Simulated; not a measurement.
Consider the ligand exchange at the Al–I bond: `C[CH2][AlH][I]` + HBr → `C[CH2][AlH][Br]` + HI.

Isolated molecules relaxed with PBE0-D4/def2-TZVP; ΔE leaves out vibrations. CBS: MP2 limit from def2 TZ/QZ plus the TZ coupled-cluster correction, frozen cores. Functionals use def2-TZVPP. B3LYP here is the variant with VWN-RPA as its local correlation; programs differ in this. def2 core potentials past Kr. For Br, I outer-core shells are correlated without core-valence functions, which leaves a few kJ/mol of doubt a bond. Scalar relativity is left out up to krypton. One conformer a species, not always the lowest.

(1) Is it downhill or uphill in electronic energy at CCSD(T)/CBS, and by how much? (Best estimate.)

(2) What do these levels give: PBE0-D4, B3LYP-D4, ωB97M-V, B2PLYP, B3LYP, SCS-MP2/def2-TZVPP, CCSD/def2-TZVPP, CCSD(T)/def2-TZVPP, HF/def2-QZVPP, MP2/def2-QZVPP, SCS-MP2/def2-QZVPP, CCSD/CBS(def2)? (Estimate.)

Largest T1 diagnostic among the species: 0.008.

## Answers

(1) The program gave: Downhill: ΔE = -7.5 kJ/mol.

(2) The calculation gave: PBE0-D4 -7.3, B3LYP-D4 -11.1, ωB97M-V -10.9, B2PLYP -11.0, B3LYP -12.9, SCS-MP2/def2-TZVPP -8.8, CCSD/def2-TZVPP -11.1, CCSD(T)/def2-TZVPP -10.0, HF/def2-QZVPP -13.2, MP2/def2-QZVPP -4.7, SCS-MP2/def2-QZVPP -7.3, CCSD/CBS(def2) -8.6 kJ/mol.

In def2-TZVPP, CCSD(T) changes the Hartree–Fock value by +3.2 kJ/mol (the triples alone add +1.1 kJ/mol) and MP2 changes it by +7.1 kJ/mol.

Wall-clock times of runs on species here (2 to 10 atoms): PBE0-D4/def2-TZVPP single point (4 runs), 0.35 to 3.2 s each; CCSD(T)/def2-TZVPP single point (4 runs), 0.8 s to 3 min each. They ran on 2 to 4 threads of AMD EPYC 7R13 or Arm Neoverse V1 (where recorded). Some hosts were shared with other jobs. The program was a development build.
